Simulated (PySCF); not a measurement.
Cost of excited-state runs on `Cl[C@]1(COC)C=C1F`, C5H6ClFO

Geometry:
```json
{"atom": "C1", "x (Å)": "-1.745", "y (Å)": "-0.734", "z (Å)": "0.300"}
{"atom": "O2", "x (Å)": "-1.070", "y (Å)": "-0.188", "z (Å)": "-0.809"}
{"atom": "C3", "x (Å)": "-0.321", "y (Å)": "0.966", "z (Å)": "-0.538"}
{"atom": "C4", "x (Å)": "1.071", "y (Å)": "0.640", "z (Å)": "-0.009"}
{"atom": "Cl5", "x (Å)": "2.035", "y (Å)": "2.145", "z (Å)": "0.145"}
{"atom": "C6", "x (Å)": "1.385", "y (Å)": "-0.493", "z (Å)": "0.928"}
{"atom": "C7", "x (Å)": "1.771", "y (Å)": "-0.618", "z (Å)": "-0.312"}
{"atom": "F8", "x (Å)": "2.384", "y (Å)": "-1.319", "z (Å)": "-1.230"}
{"atom": "H9", "x (Å)": "-2.390", "y (Å)": "0.014", "z (Å)": "0.775"}
{"atom": "H10", "x (Å)": "-1.051", "y (Å)": "-1.133", "z (Å)": "1.047"}
{"atom": "H11", "x (Å)": "-2.357", "y (Å)": "-1.545", "z (Å)": "-0.090"}
{"atom": "H12", "x (Å)": "-0.840", "y (Å)": "1.622", "z (Å)": "0.175"}
{"atom": "H13", "x (Å)": "-0.218", "y (Å)": "1.496", "z (Å)": "-1.490"}
{"atom": "H14", "x (Å)": "1.344", "y (Å)": "-0.853", "z (Å)": "1.927"}
```

PySCF with density fitting, on 1 thread of an AMD EPYC 9R45 96-Core, shared host. Command: `OMP_NUM_THREADS=1 python excited_run.py task.json out`

How long does this run take, and how much memory?
- magnetisability and related constants, B97-2/pcSseg-1; isotopologues; writes grids


| run | level | basis functions | wall time | peak memory (GiB) |
| --- | --- | --- | --- | --- |
| magnetisability and related constants | B97-2/pcSseg-1 | 173 | 17 s | 0.78 |

Times from a shared host are rough.
